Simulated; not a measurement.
Geometry optimisation, RKS B3LYP-D4/def2-SVP.

Input file:

```yaml
crystal:
  periodic: [false, false, false]
  atoms:
    - { symbol: C, position_ang: [-1.4835, 0.067, -1.0277] }
    - { symbol: O, position_ang: [-1.4161, -0.9353, -0.0836] }
    - { symbol: C, position_ang: [-0.2678, -1.1858, 0.6113] }
    - { symbol: S, position_ang: [-0.1386, -2.3946, 1.7072] }
    - { symbol: Sn, position_ang: [1.524, -0.016, 0.3685] }
    - { symbol: O, position_ang: [1.3486, 1.6655, 1.4539] }
    - { symbol: H, position_ang: [-2.5332, 0.1092, -1.452] }
    - { symbol: H, position_ang: [-0.7719, -0.0291, -1.8752] }
    - { symbol: H, position_ang: [-1.343, 1.1118, -0.5151] }
    - { symbol: H, position_ang: [1.7377, 0.4055, -1.2779] }
    - { symbol: H, position_ang: [2.8995, -0.919, 0.964] }
    - { symbol: H, position_ang: [0.5213, 2.0657, 1.1606] }
basis:
  gaussian: { orbitals: def2-SVP }
hamiltonian:
  xc: b3lyp
  dispersion: d4
relax:
  f_tol: 0.015
  max_steps: 40
output:
  orbitals: {}
```

Run as:

```bash
$ dft run input.yaml --threads 2 --pin off --max-ram 3072MiB --backend cpu --events-out ev --progress --plain --runs-dir out
```

Problem. Where does it end, and by what steps?

Solution. The run ended unconverged. The force dipped under the threshold on the way, but the program's further checks kept it going. After 39 steps the energy has fallen by 0.421 eV; H11 moved furthest, 1.51 Å.

```json
{"step": "0", "energy less start (eV)": "0.0000", "largest force component (eV/Å)": "2.815", "accepted": "yes"}
{"step": "2", "energy less start (eV)": "-0.2323", "largest force component (eV/Å)": "0.337", "accepted": "yes"}
{"step": "4", "energy less start (eV)": "-0.2430", "largest force component (eV/Å)": "0.439", "accepted": "yes"}
{"step": "6", "energy less start (eV)": "-0.2587", "largest force component (eV/Å)": "0.122", "accepted": "yes"}
{"step": "8", "energy less start (eV)": "-0.2662", "largest force component (eV/Å)": "0.089", "accepted": "yes"}
{"step": "10", "energy less start (eV)": "-0.2785", "largest force component (eV/Å)": "0.706", "accepted": "yes"}
{"step": "12", "energy less start (eV)": "-0.3019", "largest force component (eV/Å)": "0.376", "accepted": "yes"}
{"step": "14", "energy less start (eV)": "-0.3434", "largest force component (eV/Å)": "0.149", "accepted": "yes"}
{"step": "16", "energy less start (eV)": "-0.3697", "largest force component (eV/Å)": "0.160", "accepted": "yes"}
{"step": "18", "energy less start (eV)": "-0.3894", "largest force component (eV/Å)": "0.207", "accepted": "yes"}
{"step": "20", "energy less start (eV)": "-0.3972", "largest force component (eV/Å)": "0.035", "accepted": "yes"}
{"step": "22", "energy less start (eV)": "-0.4003", "largest force component (eV/Å)": "0.035", "accepted": "yes"}
{"step": "24", "energy less start (eV)": "-0.4001", "largest force component (eV/Å)": "0.553", "accepted": "no"}
{"step": "26", "energy less start (eV)": "-0.4066", "largest force component (eV/Å)": "0.067", "accepted": "yes"}
{"step": "28", "energy less start (eV)": "-0.4138", "largest force component (eV/Å)": "0.038", "accepted": "yes"}
{"step": "30", "energy less start (eV)": "-0.4189", "largest force component (eV/Å)": "0.041", "accepted": "yes"}
{"step": "32", "energy less start (eV)": "-0.4196", "largest force component (eV/Å)": "0.029", "accepted": "yes"}
{"step": "34", "energy less start (eV)": "-0.4200", "largest force component (eV/Å)": "0.013", "accepted": "yes"}
{"step": "36", "energy less start (eV)": "-0.4203", "largest force component (eV/Å)": "0.047", "accepted": "yes"}
{"step": "38", "energy less start (eV)": "-0.4207", "largest force component (eV/Å)": "0.018", "accepted": "yes"}
{"step": "39", "energy less start (eV)": "-0.4208", "largest force component (eV/Å)": "0.052", "accepted": "yes"}
```

```xyz
12
Properties=species:S:1:pos:R:3
C -1.719 0.193 -0.671
O -1.377 -1.123 -0.212
C -0.151 -1.428 0.166
S 0.288 -2.965 0.537
Sn 1.537 -0.051 0.426
O 0.862 1.840 0.165
H -2.757 0.372 -0.362
H -1.663 0.210 -1.771
H -1.054 0.963 -0.253
H 2.713 -0.362 -0.783
H 2.121 -0.186 2.034
H 1.279 2.482 0.758
```

Time of the run: 3.6 min on 2 threads of Arm Neoverse V1, with other jobs on the host, peak memory 0.4 GiB.
